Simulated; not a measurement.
Ra2+, 86 electrons, occupied as [Hg] 6p5 6d1 (not the ground configuration). Method: scalar-relativistic Kohn-Sham, PW91, spin-polarised, spherical densities, point nucleus; open shells are filled with parallel spins first (spin-orbit coupling, left out, can overturn this in heavy ions); computed with a radial shooting solver on a logarithmic mesh with Libxc functionals.

Normalised radial functions P(r) = r R(r), r in bohr:

r	6p down	7s down
0.002018	0.0052	0.0347
0.002368	0.0067	0.0376
0.002779	0.0086	0.0405
0.003235	0.0109	0.0431
0.003796	0.0140	0.0455
0.004455	0.0180	0.0473
0.005228	0.0229	0.0483
0.006086	0.0287	0.0482
0.007142	0.0362	0.0467
0.008381	0.0454	0.0433
0.009835	0.0563	0.0376
0.01145	0.0683	0.0298
0.01344	0.0827	0.0188
0.01577	0.0982	0.0050
0.0185	0.1142	-0.0111
0.02171	0.1291	-0.0288
0.02528	0.1403	-0.0455
0.02967	0.1464	-0.0608
0.03481	0.1430	-0.0710
0.04085	0.1267	-0.0728
0.04756	0.0963	-0.0640
0.05581	0.0477	-0.0421
0.06549	-0.0158	-0.0082
0.07686	-0.0870	0.0330
0.08948	-0.1500	0.0710
0.105	-0.1947	0.0984
0.1232	-0.1988	0.1008
0.1446	-0.1494	0.0708
0.1683	-0.0534	0.0144
0.1975	0.0803	-0.0595
0.2318	0.2089	-0.1221
0.272	0.2832	-0.1443
0.3167	0.2664	-0.1111
0.3717	0.1452	-0.0226
0.4361	-0.0542	0.0913
0.5118	-0.2667	0.1835
0.6006	-0.4116	0.2087
0.6992	-0.4266	0.1499
0.8206	-0.2898	0.0136
0.9629	-0.0254	-0.1526
1.13	0.2949	-0.2851
1.315	0.5722	-0.3295
1.544	0.7686	-0.2650
1.812	0.8329	-0.0961
2.126	0.7709	0.1344
2.475	0.6302	0.3546
2.904	0.4477	0.5310
3.408	0.2783	0.6139
4	0.1512	0.5957
4.656	0.0725	0.4888
5.464	0.0270	0.3278
6.412	0.0081	0.1865
7.525	0.0019	0.0895
8.76	0.0004	0.0373
10.28	0.0000	0.0119
12.06	0.0000	0.0029

6p down: eigenvalue -30.008 eV, 4 radial nodes at r = 0.0631, 0.180, 0.419, 0.976 bohr, <r> = 2.03 bohr, 90 % of the charge inside 2.92 bohr. 7s down (empty): eigenvalue -13.058 eV, 6 radial nodes at r = 0.0166, 0.0677, 0.174, 0.384, 0.832, 1.94 bohr, <r> = 3.83 bohr, 90 % of the charge inside 5.36 bohr.

The run behind this took 0.28 s on one thread (processor not recorded).
